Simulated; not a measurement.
The numbers below are computed, except where a source is named.
Q: These are the eigenvalues of the occupied orbitals of an atom or ion with whole-number occupations (eV). Code: a radial shooting solver on a logarithmic mesh with Libxc functionals. Model: Dirac Kohn-Sham, PBE, spin-unpolarised, spherical densities, point nucleus.

orbital  eigenvalue
1s1/2     -116819.5
2s1/2     -22595.26
2p1/2     -21820.80
2p3/2     -17986.40
3s1/2     -6394.129
3p1/2     -6043.733
3p3/2     -5156.866
3d3/2     -4605.826
3d5/2     -4425.453
4s1/2     -2292.056
4p1/2     -2133.727
4p3/2     -1896.565
4d3/2     -1645.073
4d5/2     -1600.533
4f5/2     -1270.760
4f7/2     -1258.674

Which element is it, and in what charge state? The configuration may be excited. Open shells, if any, are shared by 2j + 1.

A: Z = 92, uranium, charge +32: U32+ in [Kr] 4d10 4f14. The list shows which subshells hold electrons but not how many an open one holds; the 1s level, -4293 hartree, gives Z - s = 92.7 by -(Z - s)^2/2, which with screening and relativity narrows Z to a few neighbours, and the depths of the outer levels then fix element, charge and occupations together.

Time and hardware: the calculation behind this took 0.12 s of wall time on one thread (processor not recorded).
